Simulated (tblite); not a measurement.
Species: C4H8Cl2OSi.
Atom-mapped SMILES: `[CH2:1]=[CH:2][O:3][Si@@H:4]([Cl:5])[CH2:6][CH2:7][Cl:8]` (hydrogens: H9, H10 on C1; H11 on C2; H12 on Si4; H13, H14 on C6; H15, H16 on C7)

Computed with GFN2-xTB (tblite), gas phase: L-BFGS steps from a force-field or distance-geometry start until the largest atomic force falls under 0.01 eV/Å.

Geometry at step 19:
```
atom  x, y, z in Å
C1      3.1918   -0.0574    0.1183
C2      2.3167   -0.9715   -0.2449
O3      1.0701   -1.1388    0.2646
Si4    -0.0774   -0.0950    0.7450
Cl5     0.5029    1.8104    0.3307
C6     -1.6682   -0.4321   -0.2742
C7     -2.4631    0.8400   -0.4912
Cl8    -3.9603    0.5290   -1.4189
H9      4.1369   -0.0098   -0.3925
H10     2.9787    0.6459    0.9045
H11     2.5250   -1.6831   -1.0318
H12    -0.1778   -0.2493    2.1895
H13    -2.3063   -1.1737    0.2104
H14    -1.3900   -0.8457   -1.2477
H15    -1.8998    1.5599   -1.0823
H16    -2.7870    1.2802    0.4507
```

**Question.** What forces act on the atoms?

**Answer.** 
```tsv
atom	Fx (eV/Å)	Fy (eV/Å)	Fz (eV/Å)
C1	0.038	0.004	0.019
C2	-0.045	-0.074	-0.129
O3	-0.089	0.094	-0.068
Si4	0.008	0.088	-0.039
Cl5	-0.078	-0.104	0.056
C6	0.135	0.007	0.042
C7	-0.074	-0.045	-0.059
Cl8	-0.038	-0.092	-0.023
H9	0.004	0.060	0.168
H10	0.110	-0.006	-0.078
H11	0.005	-0.105	-0.028
H12	-0.110	0.014	-0.008
H13	0.114	0.052	0.029
H14	-0.047	-0.012	0.030
H15	-0.012	0.073	0.096
H16	0.079	0.046	-0.009
```

The largest, 0.18 eV/Å, acts on H9; the rms over all components is 0.070 eV/Å. The forces sum to zero within rounding, as they must for an isolated molecule in no field.

**Question.** Give the force on H9 in Eh/bohr and in nN.

**Answer.** 0.178 eV/Å ÷ 51.422 = 0.00347 Eh/bohr, and 0.178 eV/Å × 1.602 = 0.29 nN.

**Question.** How far is this geometry from the end of the optimisation?

**Answer.** 0.143 eV above it, and 0.592 Å rms away after alignment. The bonds farthest from their final lengths, with half the difference of the two atoms' forces along the bond (positive lengthens):

```json
{"bond": "Si4–C6", "now (Å)": "1.919", "final (Å)": "1.898", "force along bond (eV/Å)": "-0.07"}
{"bond": "Si4–Cl5", "now (Å)": "2.034", "final (Å)": "2.018", "force along bond (eV/Å)": "-0.11"}
{"bond": "C2–O3", "now (Å)": "1.357", "final (Å)": "1.352", "force along bond (eV/Å)": "+0.02"}
{"bond": "Si4–H12", "now (Å)": "1.456", "final (Å)": "1.461", "force along bond (eV/Å)": "+0.02"}
{"bond": "C6–C7", "now (Å)": "1.516", "final (Å)": "1.512", "force along bond (eV/Å)": "+0.04"}
{"bond": "C1–H9", "now (Å)": "1.075", "final (Å)": "1.073", "force along bond (eV/Å)": "-0.05"}
```

The angle farthest from its final value is O3–Si4–H12, 105.9° against 111.9°.

Of the 2 listed bonds off by 0.010 Å or more, this force points towards the final length in 2.

The cost below is that of the whole relaxation. Time: 1.6 s of wall time. Hardware: one thread of an Arm Neoverse V1, shared host with 32 logical CPUs at a one-minute load of 26.
